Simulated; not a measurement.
Reactions of `N[Si](O)(O)F`.

Program: an electronic-structure code. Geometries: PBE0-D4/def2-TZVP. ΔE: electronic, gas phase. CBS: MP2 limit from def2 TZ/QZ plus the TZ coupled-cluster correction, frozen cores. This one scheme is used for every species. For Se outer-core shells are correlated without core-valence functions, which leaves a few kJ/mol of doubt a bond. Scalar relativity is left out up to krypton. One conformer a species, not always the lowest.

Task: Order these by ΔE at CCSD(T)/CBS, lowest first. (An estimate is asked.)
A. `N[Si](O)(O)F` → `NO` + `O[Si]F`
B. `N[Si](O)(O)F` + H₂ → `N[SiH](O)O` + H–F
C. `N[Si](O)(O)F` + CH₃OH → `CO[Si](N)(O)O` + H–F
D. `N[Si](O)(O)F` + H₂Se → `O[Si](O)(F)[SeH]` + NH₃

Result: D (+3.3 kcal/mol), C (+10.0 kcal/mol), B (+34.5 kcal/mol), A (+136.2 kcal/mol).

Largest T1 diagnostic: 0.015, for `O[Si]F`.

Wall-clock times of runs on species here: PBE0-D4/def2-TZVP vibrational analysis (10 runs), 0.15 s to 2.4 min each. They ran on 2 to 4 threads of various AMD EPYC, Arm Neoverse and Intel Xeon processors (where recorded). Some shared hosts; development build.
